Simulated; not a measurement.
Problem. Neutral francium, [Rn] 7s1. Method: non-relativistic Kohn-Sham, LDA (Slater exchange, Perdew-Wang correlation), spin-polarised, spherical densities, point nucleus; computed with a radial shooting solver on a logarithmic mesh with Libxc functionals. Every spin shell is full or empty, so the densities are truly spherical. Functionals are evaluated on that one density, not self-consistently. Rank these orbital-free kinetic functionals by their error against the exact value of the orbitals, and give that value: Thomas-Fermi, von Weizsacker, TF + vW, TF + vW/9, TF + vW/5, APBEK, revAPBEK, Pearson, PG1.

Solution. Exact: 22463.6 hartree. From best to worst, with 100 (|E| - |E exact|)/|E exact| (equal figures are ties): APBEK +0.06, revAPBEK +0.19, TF + vW/9 -0.66, Pearson -0.80, TF + vW/5 +2.40, Thomas-Fermi -4.48, PG1 +12.00, TF + vW +29.91, von Weizsacker -65.61.

Run time: the run behind this needed 0.34 s (wall time) on one thread (processor not recorded).
